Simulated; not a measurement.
Results of a calculation; reference values are marked as such.
Pr4+, 55 electrons, occupied as [Xe] 4f1. Code: a radial shooting solver on a logarithmic mesh with Libxc functionals. Model: Dirac Kohn-Sham, SOGGA, spin-unpolarised, spherical densities, point nucleus; open shells fill j = l - 1/2 first.

Normalised radial functions P(r) = r R(r) (large component), r in bohr:

```
   r/bohr * 5s1/2, o 5p1/2 (the largest magnitude, 0.957, reaches the edge; | marks zero, & curves that meet)
 0.002562                             o *
 0.003389                             o  *
 0.004449                             o  *
 0.005886                             |o  *
 0.007788                             |o  *
  0.01022                             |o  *
  0.01353                             | o *
  0.01775                             |  o*
  0.02349                             | * o
  0.03083                             *    o
   0.0408                          *  |     o
  0.05398                       *     |     o
  0.07085                      *      |    o
  0.09375                        *    |o
   0.1231                         o   |*
   0.1628                    o        |       *
   0.2137                    o        |         *
   0.2828                           o |   *
   0.3741                    *        |       o
   0.4911             *               |             o
   0.6498                      *      |       o
   0.8529                      o      |          *
    1.128       o                     |                         *
    1.481   o                         |                          *
     1.96         o                   |                *
    2.593                    o        |      *
    3.404                          o  | *
    4.504                             &
```

5s1/2: eigenvalue -80.833 eV, 4 radial nodes at r = 0.0296, 0.117, 0.308, 0.731 bohr, <r> = 1.43 bohr, 90 % of the charge inside 2.03 bohr. 5p1/2: eigenvalue -63.683 eV, 3 radial nodes at r = 0.100, 0.300, 0.758 bohr, <r> = 1.56 bohr, 90 % of the charge inside 2.25 bohr.

Run time: the run behind this took 0.21 s of wall time on one thread (processor not recorded).
